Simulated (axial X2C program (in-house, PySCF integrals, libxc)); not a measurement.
Excited states of TsO⁻ by EOM-EE-CCSD

Calculated with an in-house all-electron X2C program for linear molecules (integrals from PySCF): two-component X2C with atomic mean-field Coulomb and Gaunt terms, Gaussian nuclei, basis Ts dyall-acv3z, O dyall-av3z with contracted cores.

R = 2.202 Å (near the PBE0 minimum at charge -1 of the determinant lowest at the starting distance; the state shown can have its own minimum elsewhere).

Vertical excitation energies from the closed-shell determinant state of TsO⁻:

```
 Ω  excitation (eV)   cm⁻¹        hole of the leading pair     particle of the leading pair  weight of the pair (for Ω = 0 its time-reversed partner can hold as much again)  singles weight
 2            0.716   5776   45% O pπ, 44% Ts pπ, 7% Ts dπ   38% Ts pσ, 26% Ts sσ, 21% O pσ                                                                             0.92            0.93
 1            0.862   6953   46% O pπ, 43% Ts pπ, 7% Ts dπ   40% Ts pσ, 23% Ts sσ, 21% O pσ                                                                             0.87            0.93
0⁻            1.471  11864              76% O pπ, 14% O pσ   37% Ts pσ, 28% O pσ, 10% Ts sσ                                                                             0.45            0.91
0⁺            1.599  12894               84% O pπ, 7% O pσ   38% Ts pσ, 27% O pσ, 11% Ts sσ                                                                             0.45            0.90
 1            1.678  13534              77% O pπ, 13% O pσ   38% Ts pσ, 27% O pσ, 12% Ts sσ                                                                             0.72            0.90
 2            1.765  14239   50% Ts pπ, 40% O pπ, 7% Ts dπ   54% Ts sσ, 21% Ts pπ, 7% Ts pσ                                                                             0.87            0.93
 1            1.874  15117   49% Ts pπ, 40% O pπ, 7% Ts dπ   45% Ts sσ, 32% Ts pπ, 6% Ts pσ                                                                             0.78            0.92
 2            2.306  18597   52% Ts pπ, 38% O pπ, 7% Ts dπ  67% Ts pπ, 15% Ts pσ, 12% Ts sσ                                                                             0.92            0.93
 1            2.316  18682   50% Ts pπ, 40% O pπ, 7% Ts dπ  57% Ts pπ, 19% Ts sσ, 15% Ts pσ                                                                             0.89            0.93
0⁻            2.346  18924  40% O pσ, 22% Ts pσ, 17% Ts pπ   37% Ts pσ, 27% O pσ, 14% Ts sσ                                                                             0.45            0.95
```

This point took 74 s on 1 thread of Arm Neoverse V1, on a shared host.

Reference electrons by ω block (each with its −ω partner): 1/2: 34, 3/2: 19, 5/2: 8, 7/2: 2. 14 electrons of TsO⁻ correlated (inner shells frozen), 88 natural virtual spinors (a truncated set); levels can be off by some tenths of an eV. Roots sought by Ω: (0: 5, 1: 4, 2: 3, 3: 1); the list ends where they run out and leaves out roots under 60 % singles weight. The solver can skip a root, and states that need a further excitation, which the method places far too high, are missing though they may lie low or lowest. T1 of the reference 0.029 (Lee–Taylor). The highest Hartree–Fock level of the anion lies at -1.51 eV; relaxation, partly offset by correlation, puts the detachment threshold some tenths of an eV to over one eV lower in magnitude, and states above it are held by the basis set and are not bound. Number of frozen shells: Ts 6 s, 5 p, 4 d, 2 f; O 1 s. Large amplitudes in the reference (orbital relaxation or multireference character) lower the reliability.
